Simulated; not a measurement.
Isoelectronic series with 52 electrons, all held in the configuration [Kr] 4d10 5s2 5p4, which need not be the ground one along the series. Method: Dirac Kohn-Sham, BLYP, spin-unpolarised, spherical densities, point nucleus; open shells are shared between the two j in proportion to 2j + 1; computed with a radial shooting solver on a logarithmic mesh with Libxc functionals. Total energies (hartree) and mean radii <r> (bohr):

ion,E (hartree),5p3/2,5p1/2
Te,-6797.46034,2.729,2.591
Nd8+,-9614.4589,1.425,1.375
Er16+,-13002.7250,1.038,0.9973
Os24+,-17000.4300,0.8263,0.7876
Po32+,-21661.1586,0.6887,0.6496
U40+,-27060.1752,0.5908,0.5501
Fm48+,-33307.2745,0.5171,0.4738
Hs56+,-40573.2922,0.4594,0.4123
Lv64+,-49152.9096,0.4129,0.3607

Cost: 9 timed runs behind this needed 0.12 to 0.14 s of wall time each (median 0.13 s), on one thread (processor not recorded).
